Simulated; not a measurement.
Effect of the nuclear size on neutral tennessine, [Rn] 5f14 6d10 7s2 7p5. Method: Dirac Kohn-Sham, exchange-only LDA, spin-unpolarised, spherical densities, finite nucleus; open shells fill j = l - 1/2 first; Fermi nuclear charge, rms radius 6.13 fm; computed with a radial shooting solver on a logarithmic mesh with Libxc functionals. The rms radius is varied about that value; shifts are against it.

[
 {"rms radius (fm)": "5.3138", "total energy shift (eV)": "-1130", "density at nucleus (e/bohr^3)": "6.413e+07", "1s1/2 shift (meV)": "-391000", "2s1/2 shift (meV)": "-89000", "6s1/2 shift (meV)": "-505", "6p1/2 shift (meV)": "-91.3", "7s1/2 shift (meV)": "-81.5", "7p1/2 shift (meV)": "-8.95", "7p3/2 shift (meV)": "3.21"},
 {"rms radius (fm)": "5.5528", "total energy shift (eV)": "-801", "density at nucleus (e/bohr^3)": "6.125e+07", "1s1/2 shift (meV)": "-276000", "2s1/2 shift (meV)": "-62800", "6s1/2 shift (meV)": "-356", "6p1/2 shift (meV)": "-64.6", "7s1/2 shift (meV)": "-57.5", "7p1/2 shift (meV)": "-6.33", "7p3/2 shift (meV)": "2.27"},
 {"rms radius (fm)": "6.1289", "total energy shift (eV)": "0", "density at nucleus (e/bohr^3)": "5.524e+07", "1s1/2 shift (meV)": "0.000", "2s1/2 shift (meV)": "0.000", "6s1/2 shift (meV)": "0.000", "6p1/2 shift (meV)": "0.000", "7s1/2 shift (meV)": "0.000", "7p1/2 shift (meV)": "0.000", "7p3/2 shift (meV)": "0.000"},
 {"rms radius (fm)": "6.6621", "total energy shift (eV)": "738", "density at nucleus (e/bohr^3)": "5.061e+07", "1s1/2 shift (meV)": "255000", "2s1/2 shift (meV)": "57800", "6s1/2 shift (meV)": "328", "6p1/2 shift (meV)": "59.9", "7s1/2 shift (meV)": "52.8", "7p1/2 shift (meV)": "5.87", "7p3/2 shift (meV)": "-2.10"},
 {"rms radius (fm)": "7.4773", "total energy shift (eV)": "1860", "density at nucleus (e/bohr^3)": "4.484e+07", "1s1/2 shift (meV)": "644000", "2s1/2 shift (meV)": "146000", "6s1/2 shift (meV)": "825", "6p1/2 shift (meV)": "152", "7s1/2 shift (meV)": "133", "7p1/2 shift (meV)": "14.9", "7p3/2 shift (meV)": "-5.31"}
]

Slopes of the eigenvalues against <r^2> in GHz/fm^2, as finite differences over the two radii next to the reference (eigenvalue slopes, not the field-shift constants of lines): 1s1/2 9490000, 2s1/2 2150000, 6s1/2 12200, 6p1/2 2220, 7s1/2 1970, 7p1/2 218, 7p3/2 -77.9.

Cost: 5 timed runs behind this took 0.24 to 0.25 s of wall time each (median 0.25 s), on one thread (processor not recorded).
